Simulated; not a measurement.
U XXXIV, configuration [Kr] 4d10 4f13. Method: Dirac Kohn-Sham, PBE, spin-unpolarised, spherical densities, finite nucleus; open shells fill j = l - 1/2 first; Fermi nuclear charge, rms radius 5.8571 fm; computed with a radial shooting solver on a logarithmic mesh with Libxc functionals.

Normalised radial functions P(r) = r R(r) (large component), r in bohr:

r           4s1/2    4p1/2    4d5/2
0.00144    0.3690   0.0745   0.0001
0.001845   0.4226   0.0947   0.0002
0.002346   0.4749   0.1201   0.0004
0.002982   0.5237   0.1533   0.0008
0.003821   0.5637   0.1982   0.0015
0.004858   0.5834   0.2547   0.0030
0.006176   0.5722   0.3269   0.0058
0.007851   0.5159   0.4170   0.0112
0.01006    0.3944   0.5285   0.0216
0.01279    0.2037   0.6491   0.0402
0.01626   -0.0586   0.7682   0.0732
0.02083   -0.3798   0.8601   0.1320
0.02649   -0.6789   0.8733   0.2253
0.03367   -0.8662   0.7538   0.3677
0.04315   -0.8121   0.4350   0.5737
0.05485   -0.4287  -0.0703   0.8165
0.06973    0.2423  -0.6758   1.0485
0.08936    0.9725  -1.1649   1.1628
0.1136     1.2769  -1.1890   1.0029
0.1444     0.8216  -0.5664   0.4675
0.1851    -0.3718   0.5975  -0.4255
0.2352    -1.5909   1.6691  -1.3290
0.2991    -2.1214   2.0891  -1.8652
0.3832    -1.7369   1.6990  -1.7848
0.4872    -0.9509   0.9525  -1.2332
0.6193    -0.3392   0.3565  -0.6036
0.7936    -0.0689   0.0781  -0.1876
1.009     -0.0078   0.0098  -0.0359

4s1/2: eigenvalue -2354.2 eV, 3 radial nodes at r = 0.0155, 0.0644, 0.173 bohr, <r> = 0.316 bohr, 90 % of the charge inside 0.452 bohr. 4p1/2: eigenvalue -2197.9 eV, 2 radial nodes at r = 0.0533, 0.164 bohr, <r> = 0.313 bohr, 90 % of the charge inside 0.453 bohr. 4d5/2: eigenvalue -1662.2 eV, 1 radial node at r = 0.166 bohr, <r> = 0.351 bohr, 90 % of the charge inside 0.516 bohr.

Time and hardware: the run behind this took 2.4 s on one thread (processor not recorded).
